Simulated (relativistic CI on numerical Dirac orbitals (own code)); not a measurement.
Magnetism of Pa³⁺, 5f2, in a crystal field

Calculated by Dirac-Coulomb-Breit CI, orbitals from a KLI potential per configuration, model QED, valence Slater integrals scaled by 0.85, one configuration in a parametric crystal field (own radial code).

Field parameters in Wybourne normalisation; cubic f-shell fields have B⁴₄ = √(5/14) B⁴₀ and B⁶₄ = −√(7/2) B⁶₀. The field is a parameter set, without covalency.

S is read from ⟨S²⟩ = S(S + 1).

Powder χT (cm³ K mol⁻¹) by Van Vleck's formula, with temperature-independent terms:

| Field | 2 K | 5 K | 10 K | 20 K | 50 K | 100 K | 200 K | 300 K |
| --- | --- | --- | --- | --- | --- | --- | --- | --- |
| D3d, B20 = 640, B40 = 100, B43 = 390, B60 = -990, B63 = -1260, B66 = -1140 cm⁻¹ | 0.827 | 0.839 | 0.86 | 0.9 | 1.02 | 1.2 | 1.43 | 1.54 |
| D3d, B20 = 3240, B40 = -450, B43 = -4990, B60 = 1740, B63 = 330, B66 = -1360 cm⁻¹ | 0.996 | 1 | 1.01 | 1.03 | 1.09 | 1.17 | 1.25 | 1.31 |
| D3d, B20 = 990, B40 = -1850, B43 = -2940, B60 = -1230, B63 = -90, B66 = -1390 cm⁻¹ | 0.0417 | 0.104 | 0.208 | 0.423 | 0.944 | 1.24 | 1.39 | 1.45 |
| D3h, B20 = 760, B40 = -1140, B60 = -1770, B66 = -220 cm⁻¹ | 0.247 | 0.384 | 0.575 | 0.846 | 1.23 | 1.43 | 1.56 | 1.61 |
| Oh, B40 = -6810, B60 = 870 cm⁻¹ | 1.01 | 1.02 | 1.02 | 1.03 | 1.05 | 1.08 | 1.15 | 1.21 |
| Oh, B40 = 7300, B60 = 1830 cm⁻¹ | 0.00435 | 0.0109 | 0.0218 | 0.0435 | 0.109 | 0.218 | 0.435 | 0.648 |

Question: For D3d, B20 = 3240, B40 = -450, B43 = -4990, B60 = 1740, B63 = 330, B66 = -1360 cm⁻¹: what effective moment follows at 300 K?

Answer: μ_eff = √(8χT) = 3.24 μB. The LS value g√(J(J + 1)) of the free ion's 3H_4 level is 3.58 μB.
